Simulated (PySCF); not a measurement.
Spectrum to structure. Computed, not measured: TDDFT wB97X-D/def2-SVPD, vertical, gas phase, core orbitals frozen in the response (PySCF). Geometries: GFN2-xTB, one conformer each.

| state | E (eV) | λ (nm) | f |
| --- | --- | --- | --- |
| S1 | 5.61 | 220.8 | 0.111 |
| S2 | 5.88 | 210.7 | 0.0029 |
| S3 | 6.04 | 205.2 | 0.239 |
| S4 | 6.68 | 185.6 | 0.019 |
| S5 | 6.91 | 179.3 | 0.0022 |
| S6 | 7.24 | 171.2 | 0.033 |
| S7 | 7.44 | 166.6 | 0.0059 |
| S8 | 7.57 | 163.8 | 0.026 |

Triplets computed (Tamm–Dancoff): 3.95, 5.12, 5.74 eV.

Orbital energies (eV): HOMO-3 -11.70, HOMO-2 -11.37, HOMO-1 -8.83, HOMO -7.40, LUMO 2.23, LUMO+1 2.58, LUMO+2 2.95.

Problem. Which structure fits? All have the formula C5H12N2.
A. `CN(N)C1CCC1`
B. `CC(C)=NN(C)C`
C. `C[C@H]1CCCNN1`

Solution. B. Its S1, at 5.61 eV, is the lowest among the candidates; the nearest of the others has S1 at 6.26 eV. S1 is HOMO→LUMO (89%). Löwdin shares by element: HOMO nitrogen 53%, carbon 23% or more (atoms not listed hold the other 24%); LUMO carbon 46% or more (atoms not listed hold the other 54%). At the same level the other candidates give, for their lowest levels:
- `CN(N)C1CCC1`: 6.44 eV (f 0.059); 7.04 eV (f 0.048); 7.18 eV (f 0.035); 7.26 eV (f 0.012); 7.52 eV (f 0.029); T1 6.31 eV; HOMO -8.23, LUMO 2.44 eV
- `C[C@H]1CCCNN1`: 6.26 eV (f 0.022); 6.88 eV (f 0.001); 7.24 eV (f 0.048); 7.31 eV (f 0.050); 7.63 eV (f 0.009); T1 6.10 eV; HOMO -8.17, LUMO 2.43 eV

Shape of the structure used: `[CH3:1][C:2]([CH3:3])=[N:4][N:5]([CH3:6])[CH3:7]`: C2–N4–N5–C6 -21°.

Time and hardware: 3 timed runs behind this (TDDFT wB97X-D/def2-SVPD; inputs of 19 atoms) took 42 to 57 s of wall time each, on one thread of Arm Neoverse V2 (where recorded). Some hosts were shared, so the times are rough.
